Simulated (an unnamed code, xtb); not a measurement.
One start, two levels: Ga(Et)2, ligands placed rigidly round Ga1: bent 120.

```xyz
15

Ga    -0.3537    -0.6663    -0.7631
C     -0.1134     1.4636    -1.2931
C      1.2270     1.6383    -1.9967
H     -0.1535     2.0805    -0.3890
H     -0.9335     1.7804    -1.9474
H      1.2606     1.0501    -2.9147
H      2.0459     1.3061    -1.3547
H      1.4064     2.6835    -2.2597
C      0.0900    -1.3522     1.2966
C     -1.2093    -1.7312     1.9988
H      0.6030    -0.5559     1.8474
H      0.7658    -2.2134     1.2483
H     -1.7048    -2.5507     1.4727
H     -1.8969    -0.8819     2.0248
H     -1.0336    -2.0505     3.0298
```
Charge 0, spin multiplicity 2.

With GFN2-xTB as run in xtb the first stationary point (minimum) lies 3.53 kJ/mol below the start; the intended bonds are there, in a shape that is bent, 115°.

What does PBE0/def2-TZVP, unrestricted as run in the unnamed code give from the same start?

The same connectivity: the first stationary point (minimum) lies 37.64 kJ/mol below the start; the intended bonds are there, in a shape that is bent, 119°; point group C1.
Distances (Å): Ga1–C2 2.014, Ga1–C9 2.012, C2–C3 1.524, C2–H4 1.097, C2–H5 1.094, C3–H6 1.093, C3–H7 1.093, C3–H8 1.096, C9–C10 1.520, C9–H11 1.098, C9–H12 1.098, C10–H13 1.093, C10–H14 1.093, C10–H15 1.095; angles (°): C2–Ga1–C9 119.3, Ga1–C2–C3 114.6, Ga1–C2–H4 105.8, Ga1–C2–H5 107.9, C3–C2–H4 111.0, C3–C2–H5 111.4, H4–C2–H5 105.5, C2–C3–H6 111.8, C2–C3–H7 111.9, C2–C3–H8 111.8, H6–C3–H7 107.0, H6–C3–H8 106.9, H7–C3–H8 107.1, Ga1–C9–C10 117.2 (the first ones only). GFN2-xTB: This xTB method has no spin polarisation; the multiplicity only sets the occupations.
PBE0: Another start of this set ends 1.19 kJ/mol lower at this level (bent, 118°; that end against this one: another conformation, C–C–Ga–C torsions 179/180° against 13/179°; C2v).
PBE0: <S²> = 0.75. Bonds are judged by distance (1.2 times the sum of covalent radii, 1.32 for bridging hydrogen, 1.5 where pieces are held stiffly; atoms across a flat four-ring of two O, N, S or halogen bridges, and doubly bridged s-block atoms, are not joined).
